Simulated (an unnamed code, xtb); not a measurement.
One start relaxed at several levels (xtb for GFN2-xTB, else the unnamed code in def2-TZVP; the unnamed code runs unrestricted): H8NSi3 (intended: SMILES [SiH2]N([SiH3])[SiH3]), torsions set: Si3-N2-Si4-H10 = 180 deg, Si4-N2-Si3-H7 = 60 deg.

```xyz
12

Si    -1.0382    -0.9777     1.3105
N     -0.1898    -0.0684     0.0847
Si     1.4222    -0.5169    -0.3949
Si    -0.9074     1.3573    -0.6113
H     -1.0161    -2.3993     0.9760
H     -0.4991    -0.6935     2.6409
H      2.3338     0.5735    -0.0523
H      1.3884    -0.7323    -1.8393
H      1.8048    -1.7490     0.2928
H     -2.2593     1.5550    -0.0767
H     -0.9528     1.1314    -2.0584
H     -0.0861     2.5199    -0.2719
```
Charge 0, spin multiplicity 2.

Bonds are judged by distance (1.2 times the sum of covalent radii, 1.32 for bridging hydrogen, 1.5 where pieces are held stiffly; atoms across a flat four-ring of two O, N, S or halogen bridges, and doubly bridged s-block atoms, are not joined).

The multiplicity alone is fixed; the levels may sit in different spatial states.

```json
[
 {"level": "GFN2-xTB", "first stationary point": "minimum", "lowering from it (kcal/mol)": "0.0", "final structure": "same bonds", "point group": "C1", "N–Si bonds (Å)": "1.741 to 1.748", "Si–H bonds (Å)": "1.460 to 1.467", "lowest mode (cm⁻¹)": "25", "rough cost (core-s, shared machine)": "-"},
 {"level": "PBE", "first stationary point": "minimum", "lowering from it (kcal/mol)": "0.0", "final structure": "same bonds", "point group": "C1", "N–Si bonds (Å)": "1.753 to 1.757", "Si–H bonds (Å)": "1.495 to 1.505", "lowest mode (cm⁻¹)": "70", "rough cost (core-s, shared machine)": "700"},
 {"level": "B3LYP (VWN5)", "first stationary point": "minimum", "lowering from it (kcal/mol)": "0.0", "final structure": "same bonds", "point group": "C1", "N–Si bonds (Å)": "?", "Si–H bonds (Å)": "?", "lowest mode (cm⁻¹)": "77", "rough cost (core-s, shared machine)": "1000"}
]
```

**Question.** Estimate the withheld B3LYP (VWN5) entries.

**Answer.** 
- B3LYP (VWN5), N–Si bonds (Å): 1.746 to 1.750
- B3LYP (VWN5), Si–H bonds (Å): 1.481 to 1.491

GFN2-xTB: This xTB method has no spin polarisation; the multiplicity only sets the occupations.
PBE, B3LYP (VWN5): At the end point <S²> = 0.75.
